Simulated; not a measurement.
`[BH2][Al]1[NH]C[N]1C`, charge 0, multiplicity 1.

Task: Give a relaxed structure at PBE0-D4/def2-TZVP (the Gaussian-basis code of the program). (Estimate.)

Result: the program gave:
Cartesian coordinates in Å:
```
B 2.1553 2.0179 1.0154
Al 0.9168 0.3533 0.5860
N 0.7123 -1.3747 0.9602
C -0.4575 -1.4384 0.0927
N -0.5259 -0.0631 -0.3795
C -1.5676 0.3026 -1.2787
H 1.9563 3.0964 0.5333
H 3.0963 1.9446 1.7528
H 1.0053 -2.2072 1.4324
H -1.3759 -1.7250 0.6352
H -0.3297 -2.1470 -0.7448
H -1.4855 1.3602 -1.5384
H -2.5686 0.1488 -0.8476
H -1.5315 -0.2685 -2.2190
```
Point group Cs.
This is one stationary point; other conformers may exist.

Wall-clock time of a run on this molecule: PBE0-D4/def2-TZVP vibrational analysis, 3.9 min. It ran on 4 threads of Arm Neoverse V2. Shared host; development build.
